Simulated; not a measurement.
```yaml
crystal:
  periodic: [false, false, false]
  atoms:
    - {symbol: Zn, position_ang: [0.195121, -0.053314, -0.082362]}
    - {symbol: C, position_ang: [-0.043255, 0.197773, 1.752204]}
    - {symbol: N, position_ang: [-0.014706, 0.027579, 3.116166]}
    - {symbol: C, position_ang: [-0.079507, -0.017714, -1.860819]}
    - {symbol: N, position_ang: [0.061404, -0.079775, -3.225298]}
basis:
  gaussian: {orbitals: aug-cc-pVDZ, nuclear_model: gaussian}
hamiltonian: {xc: {name: rPW86-PBE}, dispersion: d3bj}
scf: {omitted_lower_state_checks: [starts]}
relax: {f_tol: 0.001, max_steps: 3}
```

```sh
$ dft run in.yaml --threads 4 --pin off --events-out ev --progress --plain --max-ram 3916MiB
```

Output, abridged:

```
Functional definition: rPW86-PBE
1493 factors; their error is unknown
mean field evaluation 1: about -53475.3762 eV, gradient 1.5e2 eV
mean field evaluation 2: about -53130.1034 eV, gradient 3.9e2 eV
mean field evaluation 4: about -53453.1159 eV, gradient 1.4e2 eV
mean field evaluation 8: about -53503.5835 eV, gradient 8.0e-3 eV
mean field -53503.55418850 eV, -1966.2193504159 hartree, gradient 1.7e-5 eV, S^2 0.000000; 0 other end points of the search recorded, 0 dependent functions left out
reference -53503.55432072 eV, -1966.2193552747 hartree; 28, 28 occupied and 123, 123 virtual orbitals, 1493 factors
relax step   1: F+E_penalty+E_count = -53503.65385291 eV  Δ(F+E_penalty+E_count) = +0.000e0 eV  max|allowed force component| = 1.317e1 eV/Å  Δτ_max = 0.0000 Å  (56 SCF iters, accepted)
1493 factors; their error is unknown
mean field evaluation 16: about -53506.4690 eV, gradient 1.5e-2 eV
mean field -53506.44079340 eV, -1966.3254311893 hartree, gradient 8.3e-6 eV, S^2 0.000000; 0 other end points of the search recorded, 0 dependent functions left out
reference -53506.44093486 eV, -1966.3254363879 hartree; 28, 28 occupied and 123, 123 virtual orbitals, 1493 factors
relax step   2: F+E_penalty+E_count = -53506.54154035 eV  Δ(F+E_penalty+E_count) = -2.888e0 eV  max|allowed force component| = 3.353e0 eV/Å  Δτ_max = 0.1334 Å  (39 SCF iters, accepted)
1493 factors; their error is unknown
mean field -53506.61959242 eV, -1966.3320019321 hartree, gradient 8.3e-6 eV, S^2 0.000000; 0 other end points of the search recorded, 0 dependent functions left out
reference -53506.61973571 eV, -1966.3320071980 hartree; 28, 28 occupied and 123, 123 virtual orbitals, 1493 factors
relax step   3: F+E_penalty+E_count = -53506.71985426 eV  Δ(F+E_penalty+E_count) = -1.783e-1 eV  max|allowed force component| = 5.829e-1 eV/Å  Δτ_max = 0.1244 Å  (39 SCF iters, accepted)
Error: geometry relaxation did not converge after 3 steps: max|allowed force component| = 5.83e-1 eV/Å (threshold 1.0e-3). Raise `relax.max_steps` over both its present limit and 3, loosen `relax.f_tol`, or start from a geometry closer to equilibrium. Where this run's directory can be resumed (`checkpoint.write`), a resume goes on for up to `relax.max_steps` more
```

**Question.** What is wrong with this run?

**Answer.** The relaxation is allowed too few steps for its threshold. The SCF steps converged, but the relaxation ran out of steps.

Cost: the run behind this (5 atoms in its input) lasted 13 s of wall time on 4 threads of Arm Neoverse V1. The host was shared, so the time is rough. The program was a development build.
